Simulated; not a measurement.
Reactions of BClFHS (`FB(S)Cl`).

Computed with an electronic-structure code on PBE0-D4/def2-TZVP structures; ΔE is electronic, products minus reactants. CCSD(T)/CBS adds triple-zeta CCSD(T) − MP2 to the extrapolated MP2 energy (def2 sets, frozen cores). This one scheme is used for every species. DFT in def2-TZVPP. B3LYP here is the variant with VWN-RPA as its local correlation; programs differ in this. For Br outer-core shells are correlated without core-valence functions, which leaves a few kJ/mol of doubt a bond. Scalar relativity is left out up to krypton. Each species was taken in one conformer, which may not be the lowest.

```tsv
reaction	B3LYP-D4 (kcal/mol)	r2SCAN-D4 (kcal/mol)
`FB(S)Cl` + `O[SiH3]` → `FB(Cl)O[SiH3]` + H₂S	-16.9	-15.1
`FB(S)Cl` + H₂ → `FBS` + HCl	14.6	16.5
`FB(S)Cl` + HCl → `SB(Cl)Cl` + H–F	13.4	13.2
`FB(S)Cl` + HBr → `FB(Cl)Br` + H₂S	0.3	0.5
`FB(S)Cl` + `CC` → `CCB(S)Cl` + H–F	31.4	31.7
`FB(S)Cl` + CH₃OH → `COB(F)S` + HCl	-12.6	-11.6
```

(1) Give the CCSD(T)/CBS values in the same order. (An estimate is asked.)

Largest T1 diagnostic: 0.014, for `FBS`.

Answers

(1) Computed: -16.2, 14.1, 11.3, -0.5, 28.0, -12.4 kcal/mol.

Wall times of runs on species here (2 to 11 atoms): PBE0-D4/def2-TZVPP single point (15 runs), 0.05 to 5.5 s each; PBE0-D4/def2-TZVP vibrational analysis (14 runs), 0.15 s to 3.7 min each. They ran on 2 to 4 threads of AMD EPYC 7R13 or Arm Neoverse V1 (where recorded). Some hosts were shared with other jobs. The program was a development build.
